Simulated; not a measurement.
Problem. Name a neutral molecule of C, Cl, Si and H with LUMO energy (ωB97M-V/def2-TZVPP) between 1.80 and 2.10 eV and HOMO energy (B3LYP/def2-TZVPP) between -7.90 and -7.60 eV (PBE0-D4/def2-TZVP geometry).

Solution. `C[SiH2]CCl` (2.05 eV, -7.75 eV); `CC([SiH3])Cl` (1.89 eV, -7.76 eV); `CCC([SiH3])Cl` (1.94 eV, -7.70 eV). Other molecules can fit too; these were computed, each in one conformer that needn't be the lowest.

B3LYP here is the variant with VWN-RPA as its local correlation; programs differ in this.

Wall-clock times of runs on species here: PBE0-D4/def2-TZVP vibrational analysis (3 runs), 95 s to 4 min each. They ran on 4 threads of Arm Neoverse V1 or Arm Neoverse V2. Shared hosts; development build.
